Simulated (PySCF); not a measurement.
C7H8FPS.
SMILES with atom numbers: `[CH2:1]=[CH:2][C:3]1=[C:4]([CH3:5])[CH:6]=[C:7]([F:8])[P@H:9]1=[S:10]`

Cartesian coordinates in Å at the GFN2-xTB level; atoms count from 1:
```
atom  x, y, z in Å
C1     2.7939   -0.1804   -0.0430
C2     1.6924    0.5361   -0.2498
C3     0.3762   -0.0042   -0.0358
C4    -0.8299    0.6235   -0.0754
C5    -1.0752    2.0669   -0.3518
C6    -1.9739   -0.2294    0.2050
C7    -1.6561   -1.5003    0.4826
F8    -2.5250   -2.4697    0.7679
P9     0.1378   -1.7865    0.2812
S10    0.6687   -3.0954   -1.0317
H11    2.7323   -1.2057    0.2952
H12    3.7792    0.2156   -0.2132
H13    1.7607    1.5610   -0.5885
H14   -1.7141    2.1705   -1.2287
H15   -1.5981    2.5186    0.4910
H16   -0.1525    2.6117   -0.5222
H17   -2.9786    0.1607    0.1988
H18    0.5534   -1.9867    1.6065
```

Definitions: NICS(0) = −σiso at the ring centroid; NICS(1) = −σiso and NICS(1)zz = −σzz at ±1 Å along the ring normal z. Level: GIAO PBE0/pcSseg-1 (PySCF, non-relativistic, gas phase) on the GFN2-xTB geometry, one conformer.

Ring bond lengths (Å), with Mayer bond orders in brackets: C3–C4 1.360 (1.66), C4–C6 1.454 (1.07), C6–C7 1.339 (1.72), C7–P9 1.828 (0.83), P9–C3 1.826 (0.82).

Problem. What do the NICS probes read (ppm)?

Solution. 
| ring | type | NICS(0) | NICS(1), two faces | NICS(1)zz, two faces | rms pucker (Å) | centre to ring atoms, mean (Å) |
| --- | --- | --- | --- | --- | --- | --- |
| C3–C4–C6–C7–P9 | 5-membered ring with P; formal bonds 2 double, 3 single | -1.2 | -2.7 / -2.4 | 2.1 / 3.2 | 0.03 | 1.32 |

Problem. What can be read from them?

Solution. 
- C3–C4–C6–C7–P9: mean NICS(1)zz 2.7 ppm, near zero. P9 has four or more neighbours; no verdict on aromaticity is drawn.

Problem. List the ring angles and the Hirshfeld charges of the ring atoms.

Solution. 
- C3–C4–C6–C7–P9: C3 109.9° (-0.065 e), C4 114.9° (+0.022 e), C6 114.2° (-0.067 e), C7 111.0° (+0.041 e), P9 89.7° (+0.299 e); sum 539.7° against 540° for a flat convex ring.

Problem. How shielded are the nuclei of the rings and their hydrogens (means over atoms taken as equivalent)?

Solution. 
```json
{"atoms": "C3", "environment": "fully substituted alkene carbon", "σ isotropic (ppm)": "51.9", "principal values of the symmetric part, first atom (ppm)": "-25.4, 55.3, 125.8"}
{"atoms": "C4", "environment": "fully substituted alkene carbon", "σ isotropic (ppm)": "39.1", "principal values of the symmetric part, first atom (ppm)": "-55.8, 26.2, 146.9"}
{"atoms": "C6", "environment": "alkene CH carbon", "σ isotropic (ppm)": "60.9", "principal values of the symmetric part, first atom (ppm)": "-29.8, 78.2, 134.4"}
{"atoms": "C7", "environment": "vinylic C–F carbon", "σ isotropic (ppm)": "7.2", "principal values of the symmetric part, first atom (ppm)": "-78.1, 35.4, 64.4"}
{"atoms": "P9", "environment": "phosphorus bonded to 2 C, S and H", "σ isotropic (ppm)": "335.6", "principal values of the symmetric part, first atom (ppm)": "211.4, 314.7, 480.7"}
{"atoms": "H17", "environment": "vinylic hydrogen", "σ isotropic (ppm)": "25.66", "principal values of the symmetric part, first atom (ppm)": "23.6, 24.4, 28.9"}
{"atoms": "H18", "environment": "P–H hydrogen", "σ isotropic (ppm)": "24.04", "principal values of the symmetric part, first atom (ppm)": "19.8, 20.5, 31.8"}
```

The run took about 2 min of CPU time (one thread, shared machine). This is the whole shielding run at PBE0/pcSseg-1, SCF included.
